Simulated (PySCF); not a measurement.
These 2 structures share the formula C3H4GeO. The calculation used PBE0-D3(BJ)/def2-SVP geometry optimisation, gas phase (PySCF 2.14.0). Energies are electronic, without zero-point or thermal terms, for one conformer each. No frequencies were run at this level. Point groups hold within 0.08 Å.

Question: Rank from lowest to highest electronic energy at this level (kcal/mol).
A. `C#C[C](=O)[GeH3]`
B. `[CH:1]#[C:2][GeH2:3][CH:4]=[O:5]` with C2–Ge3–C4–O5 -166°

Answer: B (0.0), A (1.7).

Neighbours under 2.5 kcal/mol apart (C#[C][GeH2][CH]=O and C#C[C](=O)[GeH3]) can change places with a better method, another conformer or zero-point energy.

| SMILES | E (Eh) | E rel (kcal/mol) | dipole (D) | point group | A, B, C (MHz) |
| --- | --- | --- | --- | --- | --- |
| C#[C][GeH2][CH]=O | -2267.96269 | 0.0 | 2.07 | C1 | 8218, 1848, 1543 |
| C#C[C](=O)[GeH3] | -2267.95990 | 1.7 | 2.70 | near Cs | 5674, 1959, 1483 |

How do the relative energies change in single points at wB97X-D/pcSseg-2 (no added dispersion term) on the same geometries?

| SMILES | PBE0-D3(BJ)/def2-SVP (kcal/mol) | wB97X-D/pcSseg-2 (kcal/mol) | shift |
| --- | --- | --- | --- |
| C#[C][GeH2][CH]=O | 0.0 | 0.0 | 0.0 |
| C#C[C](=O)[GeH3] | 1.7 | 4.7 | +3.0 |

Each column counts from its own lowest isomer. The order is unchanged; the largest shift is 3.0 kcal/mol.

As an exercise, what shares would exp(−E/RT) give at 298.15 K from these electronic energies alone (no entropy, no degeneracies)?

RT = 0.592 kcal/mol: C#[C][GeH2][CH]=O 95.0 %, C#C[C](=O)[GeH3] 5.0 %.

Wall time of the runs with 9 atoms in the input: wB97X-D/pcSseg-2 NMR shielding (2 runs), 31 to 40 s each; PBE0-D3(BJ)/def2-SVP geometry optimisation (2 runs), 22 to 97 s each. They ran on one thread of Arm Neoverse V1 or Arm Neoverse V2. This isn't a like-for-like benchmark. The hosts were shared with other jobs.
